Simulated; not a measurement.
Charge is removed step by step from the 6s down level of Lr+, starting from [Xe] 4f14 5d10 5f14 6s(up 1, down 1) 6p6 7s2. Calculated with a radial shooting solver on a logarithmic mesh with Libxc functionals: scalar-relativistic Kohn-Sham, PBE, spin-polarised, spherical densities, point nucleus.

[
 {"removed (e)": "0", "E - E(0) (eV)": "0.000", "eigenvalue (eV)": "-79.081", "E minus straight line (eV)": "0.000"},
 {"removed (e)": "0.1", "E - E(0) (eV)": "7.965", "eigenvalue (eV)": "-80.429", "E minus straight line (eV)": "-0.623"},
 {"removed (e)": "0.2", "E - E(0) (eV)": "16.064", "eigenvalue (eV)": "-81.789", "E minus straight line (eV)": "-1.111"},
 {"removed (e)": "0.3", "E - E(0) (eV)": "24.301", "eigenvalue (eV)": "-83.161", "E minus straight line (eV)": "-1.462"},
 {"removed (e)": "0.4", "E - E(0) (eV)": "32.675", "eigenvalue (eV)": "-84.546", "E minus straight line (eV)": "-1.675"},
 {"removed (e)": "0.5", "E - E(0) (eV)": "41.188", "eigenvalue (eV)": "-85.942", "E minus straight line (eV)": "-1.750"},
 {"removed (e)": "0.6", "E - E(0) (eV)": "49.842", "eigenvalue (eV)": "-87.349", "E minus straight line (eV)": "-1.684"},
 {"removed (e)": "0.7", "E - E(0) (eV)": "58.636", "eigenvalue (eV)": "-88.766", "E minus straight line (eV)": "-1.477"},
 {"removed (e)": "0.8", "E - E(0) (eV)": "67.573", "eigenvalue (eV)": "-90.193", "E minus straight line (eV)": "-1.128"},
 {"removed (e)": "0.9", "E - E(0) (eV)": "76.652", "eigenvalue (eV)": "-91.631", "E minus straight line (eV)": "-0.636"},
 {"removed (e)": "1", "E - E(0) (eV)": "85.876", "eigenvalue (eV)": "-93.078", "E minus straight line (eV)": "0.000"}
]

Removing the whole electron costs 85.876 eV by Delta-SCF, against 79.081 eV from minus the eigenvalue at the starting occupation. Slater's transition state (half an electron removed) gives 85.942 eV. Integrating minus the eigenvalue over the occupation (Janak's theorem) gives 85.988 eV. In this scalar-relativistic scheme the density is built from large components alone, so the theorem holds only approximately. The mean slope of the eigenvalue, de/dn, is 14.0 eV per electron.

Time and hardware: 11 timed runs behind this took 0.39 to 0.42 s of wall time each (median 0.41 s), on one thread (processor not recorded).
